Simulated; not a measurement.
Values are calculated unless marked as measured or tabulated.
The argon ion Ar3+, configuration [He] 2s2 2p5 3s2 3p3 4p1 (not the ground configuration). Code: a radial shooting solver on a logarithmic mesh with Libxc functionals. Model: scalar-relativistic Kohn-Sham, TASK exchange with Perdew-Wang LDA correlation, spin-polarised, spherical densities, finite nucleus; open shells are filled with parallel spins first; meta-GGA in the generalised Kohn-Sham scheme; Fermi nuclear charge, rms radius 3.4274 fm.

Normalised radial functions P(r) = r R(r), r in bohr:

r,2s down
0.009021,0.3375
0.01165,0.4140
0.01517,0.5029
0.01976,0.5975
0.02552,0.6864
0.03324,0.7599
0.04328,0.7918
0.0559,0.7530
0.07279,0.6060
0.09478,0.3217
0.1224,-0.0895
0.1594,-0.6181
0.2059,-1.1369
0.2682,-1.5315
0.3492,-1.6454
0.4511,-1.4405
0.5873,-0.9990
0.7648,-0.5264
0.9879,-0.2117
1.286,-0.0579
1.675,-0.0105
2.164,-0.0014
2.818,-0.0001
3.64,0.0000
4.739,0.0000
6.171,0.0000
7.971,0.0000
10.38,0.0000

2s down: eigenvalue -385.08 eV, 1 radial node at r = 0.116 bohr, <r> = 0.405 bohr, 90 % of the charge inside 0.628 bohr.

Empty levels of this run are not shown, since the potential may be unsettled where no density lies.

The run behind this took 0.49 s (wall time) on one thread (processor not recorded).
